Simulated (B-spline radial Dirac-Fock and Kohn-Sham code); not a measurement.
**Photoemission from Np at 3870 eV, detector at θ = 45°, φ = 0°**

System: the Np atom, configuration [Rn] 5f4 6d1 7s2. The computed values come from an atomic code on a B-spline grid: Dirac-Hartree-Slater photoionisation with a Latter tail; cross sections with all multipoles, angular parameters from the dipole term and its interference with E2. Thresholds are tabulated edges, those marked * orbital energies of the model. For linearly polarised light dσ/dΩ = σ/(4π) [1 + β P₂(cos θ) + (δ + γ cos²θ) sin θ cos φ], with θ from the polarisation vector and φ the angle between the beam and the projection of the electron momentum on the plane normal to the polarisation. The dipole factor is 1 + βP₂ and the non-dipole term is the rest of the bracket. Open shells are filled statistically over j.

```
subshell  threshold (eV)  σ (kb)     β      γ       δ  dipole factor  non-dipole term  dσ/dΩ (kb/sr)
   3d3/2          3849.0     165  0.89   0.00   0.002          1.224           +0.003           16.1
   3d5/2          3664.0     241  0.48  -0.17  -0.044          1.121           -0.093           19.7
      4s          1501.0    8.06  1.73   0.68  -0.002          1.433           +0.239           1.07
   4p1/2          1328.0    10.0  1.61   0.29  -0.007          1.401           +0.098           1.19
   4p3/2          1085.0    25.6  1.57   0.05   0.000          1.393           +0.017           2.87
   4d3/2           816.0    29.0  1.33   0.00   0.035          1.333           +0.026           3.14
   4d5/2           771.0    39.9  1.36   0.06   0.031          1.341           +0.045           4.40
   4f5/2           414.0    16.0  1.07   0.63   0.154          1.267           +0.332           2.03
   4f7/2           403.0    19.8  1.04   0.66   0.155          1.260           +0.343           2.52
      5s           338.0    2.33  1.76   0.43  -0.004          1.440           +0.151          0.295
   5p1/2           274.0    2.69  1.70   0.12  -0.012          1.426           +0.033          0.312
   5p3/2           206.0    6.27  1.66  -0.02   0.000          1.416           -0.007          0.703
   5d3/2           109.0    5.54  1.42   0.08   0.037          1.354           +0.055          0.621
   5d5/2           101.0    7.51  1.41   0.15   0.032          1.353           +0.075          0.853
   5f5/2           9.43*   0.435  1.08   0.67   0.146          1.270           +0.339         0.0557
   5f7/2           8.30*   0.525  1.05   0.70   0.147          1.263           +0.350         0.0674
      6s          53.83*   0.495  1.77   0.39  -0.004          1.442           +0.134         0.0621
   6p1/2          34.95*   0.487  1.72   0.09  -0.012          1.430           +0.023         0.0563
   6p3/2          24.65*    1.02  1.68  -0.03   0.000          1.419           -0.009          0.115
   6d3/2           4.31*  0.0392  1.43   0.09   0.037          1.357           +0.059        0.00442
   6d5/2           3.69*  0.0475  1.42   0.16   0.032          1.354           +0.079        0.00542
      7s           5.64*  0.0496  1.77   0.38  -0.004          1.442           +0.131        0.00621
```
